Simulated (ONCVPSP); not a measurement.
## Pseudopotential generation for Ra: ONCV, PBEsol, scalar-relativistic.

ONCVPSP 4.0.1 was run on this input:

```
# ATOM AND REFERENCE CONFIGURATION
# atsym  z   nc   nv     iexc    psfile
  Ra 88.00   15    2  -116133      upf
#
#   n    l    f
    1    0    2.00
    2    0    2.00
    2    1    6.00
    3    0    2.00
    3    1    6.00
    3    2   10.00
    4    0    2.00
    4    1    6.00
    4    2   10.00
    4    3   14.00
    5    0    2.00
    5    1    6.00
    5    2   10.00
    6    0    2.00
    6    1    6.00
    7    0    1.75
    7    1    0.25
#
# PSEUDOPOTENTIAL AND OPTIMIZATION
# lmax
    2
#
#   l,   rc,      ep,       ncon, nbas, qcut
    0    4.00    0.00    4    8    1.70
    1    4.00    0.00    4    9    2.30
    2    3.05    0.23    3    6    3.60
#
# LOCAL POTENTIAL
# lloc, lpopt,  rc(5),   dvloc0
    4    3    2.85   -1.00
#
# VANDERBILT-KLEINMAN-BYLANDER PROJECTORs
# l, nproj, debl
    0    2    3.90
    1    2    2.30
    2    2    2.90
#
# MODEL CORE CHARGE
# icmod, fcfact, rcfact
    0    0.00    0.00
#
# LOG DERIVATIVE ANALYSIS
# epsh1, epsh2, depsh
   -2.00    5.00    0.02
#
# OUTPUT GRID
# rlmax, drl
    6.00    0.01
#
# TEST CONFIGURATIONS
# ncnf
    4
# nvcnf
#   n    l    f
    2
    7    0    2.00
    7    1    0.00
#
    2
    7    0    1.00
    7    1    0.00
#
    2
    7    0    1.50
    7    1    0.00
#
    3
    7    0    1.50
    7    1    0.00
    6    2    0.50
#
```

Command:

```bash
oncvpsp.x < Ra.dat > Ra.out
```

Resulting log (shortened: citation, most of the input echo, consistency checks and plot data are left out):

```
ONCVPSP  (Optimized Norm-Conservinng Vanderbilt PSeudopotential)
scalar-relativistic version 4.0.1

#   n    l    f        energy (Ha)
    1    0    2.00    -3.8296519E+03
    2    0    2.00    -7.0382046E+02
    2    1    6.00    -5.9280738E+02
    3    0    2.00    -1.7458882E+02
    3    1    6.00    -1.4341961E+02
    3    2   10.00    -1.1458064E+02
    4    0    2.00    -4.2829444E+01
    4    1    6.00    -3.2635586E+01
    4    2   10.00    -2.1772835E+01
    4    3   14.00    -1.0029132E+01
    5    0    2.00    -8.9229710E+00
    5    1    6.00    -5.8772571E+00
    5    2   10.00    -2.5558352E+00
    6    0    2.00    -1.3006489E+00
    6    1    6.00    -6.2311293E-01
    7    0    1.75    -1.2892971E-01
    7    1    0.25    -4.2797098E-02

Reference configufation results
  iterations    24
  all-electron total energy (Ha)   -2.49679835D+04

Begin loop to  construct optimized pseudo wave functions
and semi-local pseudopoentials for all angular momenta

   Wellstate for l =  0  n = 12
     eigenvalue =   3.7711
     asymptotic potential =   4.2711
     half-point radius =  6.8264

Calculating optimized projector #   1

 for l=   0

    Fraction of norm inside rc  0.361347
    Optimizing pswf for qcut=   1.71 a_B^-1,  ecut=   1.45 Ha
    Residual kinetic energy error=  3.24D-04 Ha

    Energy error per electron        Cutoff
         Ha          eV             Ha
         0.01000     0.27211        0.64
         0.00100     0.02721        1.29
         0.00010     0.00272        2.56
         0.00001     0.00027        8.90

Calculating optimized projector #   2

 for l=   0

    Fraction of norm inside rc  0.158266
    Optimizing pswf for qcut=   1.71 a_B^-1,  ecut=   1.45 Ha
    Residual kinetic energy error=  6.66D-01 Ha

    Energy error per electron        Cutoff
         Ha          eV             Ha
         0.01000     0.27211       13.51
         0.00100     0.02721       16.84
         0.00010     0.00272       22.69
         0.00001     0.00027       36.80

   Wellstate for l =  1  n = 10
     eigenvalue =   2.2572
     asymptotic potential =   2.7572
     half-point radius =  6.5348

Calculating optimized projector #   1

 for l=   1

    Fraction of norm inside rc  0.091068
    Optimizing pswf for qcut=   2.30 a_B^-1,  ecut=   2.65 Ha
    Residual kinetic energy error=  2.94D-04 Ha

    Energy error per electron        Cutoff
         Ha          eV             Ha
         0.01000     0.27211        0.24
         0.00100     0.02721        2.04
         0.00010     0.00272        7.71
         0.00001     0.00027       16.73

Calculating optimized projector #   2

 for l=   1

    Fraction of norm inside rc  0.235415
    Optimizing pswf for qcut=   2.30 a_B^-1,  ecut=   2.65 Ha
    Residual kinetic energy error=  8.99D-02 Ha

    Energy error per electron        Cutoff
         Ha          eV             Ha
         0.01000     0.27211        5.77
         0.00100     0.02721       13.62
         0.00010     0.00272       22.67
         0.00001     0.00027       32.77

WARNING wellstate: moderately localized bound state found for n= 6 l=  2
WARNING scattering state with energy  0.05000000
WARNING will be used for the first projector

   Wellstate for l =  2  n =  7
     eigenvalue =   0.0500
     asymptotic potential =   0.5500
     half-point radius = 24.1332

   Wellstate for l =  2  n =  9
     eigenvalue =   2.9500
     asymptotic potential =   3.4500
     half-point radius =  5.0448

Calculating optimized projector #   1

 for l=   2

    Fraction of norm inside rc  0.084524
    Optimizing pswf for qcut=   3.60 a_B^-1,  ecut=   6.48 Ha
    Residual kinetic energy error=  4.67D-07 Ha

    Energy error per electron        Cutoff
         Ha          eV             Ha
         0.01000     0.27211        1.62
         0.00100     0.02721        2.75
         0.00010     0.00272        3.64
         0.00001     0.00027        4.49

Calculating optimized projector #   2

 for l=   2

    Fraction of norm inside rc  0.212586
    Optimizing pswf for qcut=   3.60 a_B^-1,  ecut=   6.48 Ha
    Residual kinetic energy error=  2.61D-03 Ha

    Energy error per electron        Cutoff
         Ha          eV             Ha
         0.01000     0.27211        5.49
         0.00100     0.02721        7.59
         0.00010     0.00272       18.47
         0.00001     0.00027       31.04

Construct Vanderbilt / Kleinmman-Bylander projectors

B matrix Hermiticity error, ll=   0
   1   2    9.0796E-05

  Orthonormal projector coefficients  6.4013E+00  5.6932E-01

B matrix Hermiticity error, ll=   1
   1   2    4.0314E-05

  Orthonormal projector coefficients  2.8994E+00  6.4521E-01

B matrix Hermiticity error, ll=   2
   1   2   -5.0082E-05

  Orthonormal projector coefficients  1.6409E+00  4.7477E-01

Pseudoatom total energy   -0.537896

Diagnostic tests using Vanderbilt-Kleinman-Bylander pseudopotentials
  1 or more projectors used as specified by nproj input data

   l    rcore       rmatch      e in        delta e   norm test  slope test

   0   4.0044413   4.1260248  -0.1289297  -0.0000001   1.0000073   1.0000258
run_diag: lschvkbbe ERROR   2   3   0  60  3.77107029E+00  4.17589742E+00
   0   4.0044413   4.1260248   3.7710703   0.4048271 230.5050868   0.4899650

   1   4.0044413   4.1260248  -0.0427971   0.0000002   1.0000057   1.0000053
   1   4.0044413   4.1260248   2.2572029   0.0000199   1.0000859   1.0000859

   2   3.0593756   3.1522649   0.0500000   0.0000074   1.0000451   1.0000451
   2   3.0593756   3.1522649   2.9500000   0.0000893   1.0001585   1.0001585

 Testing for bound ghosts
   n   l    E NL Schr. Eq   E Basis Diag.   E Cutoff

   1   0       -0.128930       -0.128479     16.25

   2   1       -0.042797       -0.036893     24.40

   3   2       -0.057546       -0.052605     19.66

 Testing for highly-localized positive-energy ghosts
       l    <radius>/rc     E Basis Diag.   E Cutoff

       0        0.908749        4.108043     16.25  WARNING - GHOST(+)

Test configuration 0

   n   l     f        eae           eps        diff
   1   0  2.0000-3829.65185144
   2   0  2.0000 -703.82045619
   2   1  6.0000 -592.80738464
   3   0  2.0000 -174.58881815
   3   1  6.0000 -143.41961209
   3   2 10.0000 -114.58064359
   4   0  2.0000  -42.82944412
   4   1  6.0000  -32.63558628
   4   2 10.0000  -21.77283478
   4   3 14.0000  -10.02913215
   5   0  2.0000   -8.92297097
   5   1  6.0000   -5.87725708
   5   2 10.0000   -2.55583519
   6   0  2.0000   -1.30064885
   6   1  6.0000   -0.62311293
   7   0  1.7500   -0.12892971   -0.12892982   -1.07D-07
   7   1  0.2500   -0.04279710   -0.04279695    1.51D-07

    Total energies and differences
      AE_ref= -2.49679835D+04  AE_tst= -2.49679835D+04  dif=  0.00D+00
      PS_ref= -5.37895502D-01  PS_tst= -5.37895502D-01  dif=  1.11D-16
      PSP excitation error= -1.11D-16

Test configuration 1

   n   l     f        eae           eps        diff
   1   0  2.0000-3829.63832766
   2   0  2.0000 -703.80693173
   2   1  6.0000 -592.79386708
   3   0  2.0000 -174.57527647
   3   1  6.0000 -143.40607156
   3   2 10.0000 -114.56710273
   4   0  2.0000  -42.81590364
   4   1  6.0000  -32.62204833
   4   2 10.0000  -21.75929865
   4   3 14.0000  -10.01559593
   5   0  2.0000   -8.90946811
   5   1  6.0000   -5.86377610
   5   2 10.0000   -2.54239624
   6   0  2.0000   -1.28728637
   6   1  6.0000   -0.61018337
   7   0  2.0000   -0.12153654   -0.12167587   -1.39D-04

    Total energies and differences
      AE_ref= -2.49679835D+04  AE_tst= -2.49680049D+04  dif= -2.14D-02
      PS_ref= -5.37895502D-01  PS_tst= -5.59327567D-01  dif= -2.14D-02
      PSP excitation error=  2.53D-05

Test configuration 2

psatom: WARNING lschvkbb convergence error n,l,iter=   1   0  16
ea(ii),et,emin,emax -1.647571E-01 -1.679852E-01 -1.679852E-01 -1.679852E-01
run_config: WARNING for fully non-local PS atom, stg. 1
 WARNING no output for configuration 3

Test configuration 3

psatom: WARNING lschvkbb convergence error n,l,iter=   1   0  33
ea(ii),et,emin,emax -1.700606E-01 -1.716961E-01 -1.716961E-01 -1.716961E-01
run_config: WARNING for fully non-local PS atom, stg. 1
 WARNING no output for configuration 4

Test configuration 4

psatom: WARNING lschvkbb convergence error n,l,iter=   1   0  33
ea(ii),et,emin,emax -1.700606E-01 -1.716961E-01 -1.716961E-01 -1.716961E-01
run_config: WARNING for fully non-local PS atom, stg. 1
 WARNING no output for configuration 5
```

The run took about 4.2 s on one core of a shared server CPU.
